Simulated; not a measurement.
The same substitution along the group F, Cl, Br.

Program: an electronic-structure code. Geometries: PBE0-D4/def2-TZVP. ΔE: electronic, gas phase. CBS: MP2 limit from def2 TZ/QZ plus the TZ coupled-cluster correction, frozen cores. This one scheme is used for every species. DFT in def2-TZVPP. B3LYP here is the variant with VWN-RPA as its local correlation; programs differ in this. For Br outer-core shells are correlated without core-valence functions, which leaves a few kJ/mol of doubt a bond. Scalar relativity is left out up to krypton. Each species was taken in one conformer, which may not be the lowest.

```tsv
reaction	CCSD(T)/CBS(def2) (kJ/mol)
`CCB(N)F` + `CCCCO` → `CCCCOC` + `CB(N)F`	?
`CCB(N)Cl` + `CCCCO` → `CCCCOC` + `CB(N)Cl`	30
`CCB(N)Br` + `CCCCO` → `CCCCOC` + `CB(N)Br`	30
```

Task: Fill in the missing values. (Estimate.)

Result: Computed: `CCB(N)F` + `CCCCO` → `CCCCOC` + `CB(N)F`: +27.6 kJ/mol.

Largest T1 diagnostic: 0.011, for `CB(N)F`.

Wall-clock times of runs on species here: PBE0-D4/def2-TZVP vibrational analysis (7 runs), 62 s to 3.7 min each. They ran on 2 to 4 threads of various AMD EPYC and Arm Neoverse processors. Shared hosts; development build.
